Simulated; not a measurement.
All-electron atom: Md III in [Rn] 5f13. Calculated with a radial shooting solver on a logarithmic mesh with Libxc functionals: scalar-relativistic Kohn-Sham, XLYP, spin-polarised, spherical densities, finite nucleus; open shells are filled with parallel spins first (spin-orbit coupling, left out, can overturn this in heavy ions); Fermi nuclear charge, rms radius 5.89 fm (estimated from 0.836 A^(1/3) + 0.57 fm).

Local quantities along the radius. ELF = 1/(1 + alpha^2) is the electron localisation function; alpha = (tau - tau_W)/tau_unif compares the Pauli kinetic energy density with that of the uniform gas (summed over spins). tau is taken from the large components.

| r (bohr) | ELF | alpha |
|---|---|---|
| 0.001379 | 0.999 | 0.02437 |
| 0.001606 | 0.999 | 0.02752 |
| 0.001855 | 0.999 | 0.03128 |
| 0.002142 | 0.999 | 0.03605 |
| 0.002474 | 0.998 | 0.04221 |
| 0.00288 | 0.997 | 0.05083 |
| 0.003326 | 0.996 | 0.06187 |
| 0.003841 | 0.994 | 0.07699 |
| 0.004471 | 0.990 | 0.09961 |
| 0.005164 | 0.983 | 0.1307 |
| 0.005964 | 0.970 | 0.1764 |
| 0.006943 | 0.941 | 0.2494 |
| 0.008018 | 0.888 | 0.3550 |
| 0.00926 | 0.792 | 0.5125 |
| 0.01078 | 0.640 | 0.7500 |
| 0.01245 | 0.485 | 1.031 |
| 0.01438 | 0.374 | 1.292 |
| 0.01674 | 0.335 | 1.408 |
| 0.01933 | 0.374 | 1.295 |
| 0.02232 | 0.476 | 1.049 |
| 0.02599 | 0.611 | 0.7976 |
| 0.03001 | 0.708 | 0.6422 |
| 0.03466 | 0.748 | 0.5803 |
| 0.04035 | 0.721 | 0.6215 |
| 0.0466 | 0.619 | 0.7841 |
| 0.05382 | 0.465 | 1.072 |
| 0.06216 | 0.359 | 1.337 |
| 0.07236 | 0.379 | 1.280 |
| 0.08357 | 0.512 | 0.9763 |
| 0.09651 | 0.651 | 0.7327 |
| 0.1124 | 0.700 | 0.6552 |
| 0.1298 | 0.622 | 0.7791 |
| 0.1499 | 0.437 | 1.135 |
| 0.1745 | 0.322 | 1.452 |
| 0.2015 | 0.417 | 1.183 |
| 0.2327 | 0.610 | 0.8001 |
| 0.2709 | 0.710 | 0.6392 |
| 0.3128 | 0.671 | 0.7010 |
| 0.3613 | 0.493 | 1.014 |
| 0.4206 | 0.304 | 1.512 |
| 0.4857 | 0.347 | 1.371 |
| 0.561 | 0.547 | 0.9100 |
| 0.6531 | 0.640 | 0.7493 |
| 0.7542 | 0.595 | 0.8251 |
| 0.871 | 0.504 | 0.9912 |
| 1.014 | 0.450 | 1.106 |
| 1.171 | 0.466 | 1.071 |
| 1.352 | 0.508 | 0.9832 |
| 1.562 | 0.521 | 0.9582 |
| 1.818 | 0.467 | 1.068 |
| 2.1 | 0.347 | 1.371 |
| 2.425 | 0.195 | 2.034 |
| 2.823 | 0.071 | 3.612 |
| 3.261 | 0.019 | 7.227 |
| 3.766 | 0.004 | 16.62 |
| 4.384 | 0.000 | 46.25 |
| 5.063 | 0.000 | 137.1 |

On this mesh the ELF has minima near r = 0.017, 0.062, 0.17, 0.42, 1.0 bohr, which separate the shells, and maxima near 0.035 (0.75), 0.11 (0.70), 0.27 (0.71), 0.65 (0.64), 1.6 (0.52).

Self-consistent cycle (total energy in hartree, residual of the potential): 1: -35586.08555, 2e+01; 2: -35609.30258, 1e+01; 3: -35611.29190, 2e+00; 4: -35610.07485, 2e+00; 5: -35610.61030, 4e-01; 6: -35610.67070, 9e-02; 7: -35610.67432, 5e-03; 8: -35610.67444, 1e-02; 9: -35610.67451, 2e-03; 10: -35610.67451, 9e-04; 11: -35610.67451, 1e-05; 12: -35610.67451, 7e-06; 13: -35610.67451, 1e-07; 14: -35610.67451, 1e-08.

Run time: the run behind this needed 0.36 s on one thread (processor not recorded).
